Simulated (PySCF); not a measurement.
BMe2(vinyl), C₄H₉B.
Z-matrix (Å and degrees, PBE0-D3(BJ)/def2-SVP geometry), rows numbered from 1:
```
B 
C   1  1.5745
H   2  1.1079  1  106.68
H   2  1.1001  1  115.03  3  -118.49
H   2  1.1024  1  112.76  3   115.13
C   1  1.5732  2  119.44  3   103.26
H   6  1.1036  1  110.40  2   -46.95
H   6  1.0993  1  116.60  2  -171.54
H   6  1.1059  1  107.84  2    67.16
C   1  1.5655  2  118.19  3   -75.81
C  10  1.3424  1  124.16  2   177.36
H  10  1.0992  1  119.00  2    -2.61
H  11  1.0957 10  121.41  1    -0.03
H  11  1.0960 10  122.70  1   179.98
```

The closed-shell ground state was solved at several levels (PySCF, density fitting, gas phase, non-relativistic).

| level | basis functions | HOMO (eV) | LUMO (eV) | gap (eV) | dipole (D) |
| --- | --- | --- | --- | --- | --- |
| PBE0/pcSseg-1 | 130 | -8.03 | -1.37 | 6.66 | 0.38 |
| B3LYP/pcSseg-1 | 130 | -7.79 | -1.56 | 6.23 | 0.40 |
| B3LYP/pcJ-1 | 225 | -7.78 | -1.56 | 6.22 | 0.42 |

Task: Estimate the row for B3LYP/def2-SVPD, a basis of 172 functions; the other rows only guide the guess.

Result: HOMO -7.82 eV, LUMO -1.61 eV, gap 6.21 eV, dipole 0.40 D.

Task: How much does the basis alone move the frontier levels among the 3 B3LYP rows (the withheld one included)?

Result: The HOMO by 0.04 eV and the LUMO by 0.05 eV. By rising basis size (HOMO, LUMO in eV): pcSseg-1 -7.79, -1.56; def2-SVPD -7.82, -1.61; pcJ-1 -7.78, -1.56.

Task: How far do the dipole and the HOMO energy spread over the levels?

Result: The dipole runs from 0.38 to 0.42 D (mean 0.40 D) and the HOMO from -8.03 to -7.78 eV.

One conformer stands for the species.

Wall times with 14 atoms in the input: B3LYP/pcSseg-1 NMR shielding, 15 s; PBE0/pcSseg-1 NMR shielding, 21 s; TDDFT B3LYP/def2-SVPD, 29 s; B3LYP/pcJ-1 indirect spin-spin coupling, 42 s. They ran on one thread of Intel Xeon at 2.7 GHz. This isn't a like-for-like benchmark. The hosts were shared, so the times are rough.
